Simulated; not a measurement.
All-electron atom: Zn II in [Ar] 3d9 4s1 4p1 (not the ground configuration).

Calculated with a radial shooting solver on a logarithmic mesh with Libxc functionals: Dirac Kohn-Sham, exchange-only PBE, spin-unpolarised, spherical densities, finite nucleus; open shells fill j = l - 1/2 first; Fermi nuclear charge, rms radius 3.9283 fm.

Energy parts (hartree):
part                   energy
total             -1793.81691
kinetic            1828.44946
electron-nucleus  -4311.26042
Hartree             758.54698
exchange            -69.55293

Orbitals (lengths in bohr, moments of r in powers of bohr; r(max) is where P^2 peaks; r(90%) holds 90 % of the orbital's charge):
| orbital | occ. | eigenvalue (hartree) | r(max) | r(90%) | <r^4> |
|---|---|---|---|---|---|
| 1s1/2 | 2 | -350.6687 | 0.03291 | 0.0899 | 0.00002983 |
| 2s1/2 | 2 | -43.23705 | 0.1894 | 0.350 | 0.006326 |
| 2p1/2 | 2 | -38.15936 | 0.1502 | 0.321 | 0.004512 |
| 2p3/2 | 4 | -37.28199 | 0.1530 | 0.326 | 0.004780 |
| 3s1/2 | 2 | -5.39307 | 0.5871 | 1.02 | 0.4566 |
| 3p1/2 | 2 | -3.78211 | 0.5851 | 1.08 | 0.5873 |
| 3p3/2 | 4 | -3.66762 | 0.5932 | 1.10 | 0.6235 |
| 3d3/2 | 4 | -0.99485 | 0.5573 | 1.44 | 2.171 |
| 3d5/2 | 5 | -0.98059 | 0.5601 | 1.45 | 2.237 |
| 4s1/2 | 1 | -0.59279 | 1.890 | 3.40 | 56.79 |
| 4p1/2 | 1 | -0.33970 | 2.329 | 4.45 | 164.3 |
| 4p3/2 | 0 | -0.33387 | 2.363 | 4.51 | 173.0 |
| 5s1/2 | 0 | -0.15450 | 5.517 | 8.69 | 2454 |

The highest occupied level is 4p1/2 at -9.244 eV. Summed over all electrons, <r^2> = 28.94 bohr^2, which gives a Langevin (diamagnetic) susceptibility term of -22.9 x 10^-6 cm^3/mol.

Cost: the calculation behind this took 0.11 s of wall time on one thread of Intel Xeon Platinum 8375C. The host was shared with other jobs, which can slow a run.
